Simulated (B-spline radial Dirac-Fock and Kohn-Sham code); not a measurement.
Method: multi-electron Dirac-Fock with separately optimised hole states, Breit and Lamb-shift corrections added in first order. Computed with a radial B-spline solver. Correlation energy is missing from these numbers.

**Question.** Identify the element and charge state from the binding energies below (tabulated ground configuration; the least bound level is included).

| level | binding energy (eV) |
| --- | --- |
| 1s | 90347.0 |
| 2s | 18210.1 |
| 2p3/2 | 15378.3 |
| 3p1/2 | 5815.9 |
| 3d3/2 | 4845.5 |
| 4p1/2 | 2705.3 |
| 4p3/2 | 2542.8 |

**Answer.** Pb⁴⁶⁺: Z = 82 with 36 electrons, [Ar] 3d10 4s2 4p6. The hydrogen-like estimate √(E/Ry) = 81.5 for the K level lies 0.5 below Z (screening lowers it, relativity raises it); the outermost level, at 2542.8 eV, points to the charge.

**Question.** An atom or ion in its tabulated ground configuration has these computed binding energies (the last is its least bound level). Which is it?

| level | binding energy (eV) |
| --- | --- |
| K | 5106.8 |
| L1 | 984.4 |
| L2,3 | 920.3 |

**Answer.** Sc¹⁴⁺: Z = 21 with 7 electrons, [He] 2s2 2p3. The hydrogen-like estimate √(E/Ry) = 19.4 for the K level lies 1.6 below Z; the outermost level, at 920.3 eV, points to the charge.

**Question.** Identify the element and charge state from the binding energies below (tabulated ground configuration; the least bound level is included).

```csv
level,binding energy (eV)
L1,24307.8
L3,19004.5
M2,6239.8
M3,5198.2
N6,939.7
O3,668.3
"O4,5",546.3
```

**Answer.** Am²¹⁺: Z = 95 with 74 electrons, [Xe] 4f14 5d6.
